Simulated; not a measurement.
`C[CH](C)[Mg][Cl]` + `CC(N)=S` → `CNC(C)=S` + `C[CH2][Mg][Cl]`  (substitution at a C–C bond)

Calculated with an electronic-structure code (gas phase, PBE0-D4/def2-TZVP geometries, no zero-point term in ΔE). CCSD(T)/CBS adds triple-zeta CCSD(T) − MP2 to the extrapolated MP2 energy (def2 sets, frozen cores). Functionals use def2-TZVPP. For Mg outer-core shells are correlated without core-valence functions, which leaves a few kJ/mol of doubt a bond. One conformer a species, not always the lowest.

```json
{"level": "r2SCAN-D4", "ΔE (kcal/mol)": "3.1"}
{"level": "ωB97M-V", "ΔE (kcal/mol)": "3.4"}
{"level": "B2PLYP", "ΔE (kcal/mol)": "3.1"}
{"level": "PBE", "ΔE (kcal/mol)": "3.2"}
{"level": "r2SCAN", "ΔE (kcal/mol)": "3.1"}
{"level": "PBE0", "ΔE (kcal/mol)": "3.3"}
{"level": "HF/def2-QZVPP", "ΔE (kcal/mol)": "2.7"}
{"level": "HF/CBS(def2)", "ΔE (kcal/mol)": "2.7"}
```

(1) What does CCSD(T)/CBS give? (An estimate is asked.)

Largest T1 diagnostic among the species: 0.016.

Results:

(1) The calculation gave: +3.7 kcal/mol. The listed levels differ from it by -0.6, -0.3, -0.6, -0.5, -0.6, -0.4, -1.0, -1.0 kcal/mol.

In def2-TZVPP, CCSD(T) changes the Hartree–Fock value by +0.8 kcal/mol (the triples alone add −0.0 kcal/mol) and MP2 changes it by +1.1 kcal/mol.

CCSD(T)/CBS has its own doubt, a few kJ/mol and more with outer-core shells, so smaller differences from it don't rank the levels.

Wall times of runs on species here (9 to 12 atoms): PBE0-D4/def2-TZVPP single point (4 runs), 1.8 to 3.3 s each; B97M-V/def2-TZVPP single point (3 runs), 6.5 to 9 s each; PBE0-D4/def2-TZVP relaxation (4 runs), 12 s to 1.9 min each; CCSD(T)/def2-TZVPP single point (4 runs), 63 s to 3.8 min each. They ran on 2 to 4 threads of Arm Neoverse V1 or Arm Neoverse V2. The hosts were shared, so the times are rough. The program was a development build.
